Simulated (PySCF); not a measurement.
**What moves σ(Si)?**

GIAO PBE0/pcSseg-1 on GFN2-xTB geometries (PySCF 2.14.0 with density-fitted response routines, gas phase, non-relativistic):

| SMILES | Hirshfeld charge (e) of Si | σ(Si) (ppm) |
| --- | --- | --- |
| C=C([SiH3])/C=N/C(C)(C)C | 0.278 | 429.4 |
| C=C([SiH3])/C=N\C1CCC1 | 0.315 | 420.3 |
| C=C([SiH3])/C=N\CCC | 0.316 | 420.1 |
| C=C([SiH3])/C=N/C=O | 0.319 | 417.6 |
| C=C([SiH3])/C=N\CC | 0.315 | 420.1 |
| C=C/N=C/C(=C)[SiH3] | 0.285 | 425.4 |
| C=C([SiH3])/C=N\CC(F)(F)F | 0.319 | 417.3 |
| C=C([SiH3])/C=N\C | 0.315 | 420.6 |
| C=C([SiH3])/C=N\C(C)=O | 0.304 | 418.7 |
| C=C([SiH3])/C=N\C(C)C | 0.316 | 420.8 |
| C=CC/N=C\C(=C)[SiH3] | 0.313 | 422.5 |

(1) Fit σ(Si) as a line in the Hirshfeld charge of Si. How well does it hold?

(2) A further member, `C=C([SiH3])/C=N/C1CC1`, has x = 0.282. What does the line predict, and what does the calculation give?

Answers

(1) σ = 489.4 − 221.2 x, with x in e; correlation -0.88, rms deviation 1.6 ppm, largest 3.5 ppm at `C=C([SiH3])/C=N\C(C)=O`. A charge says how many electrons sit at the atom, not how easily they circulate, so such a line holds only within like compounds.

(2) The line gives 427.0 ppm; the calculation 426.1 ppm, a difference of -0.9 ppm, within the usual scatter of the fit.

Timing: 12 timed runs behind this (PBE0/pcSseg-1 NMR shielding; inputs of 14 to 24 atoms) needed 44 s to 2.8 min of wall time each (median 81 s), on one thread of Intel Xeon at 2.5 GHz. The hosts were shared, so the times are rough.
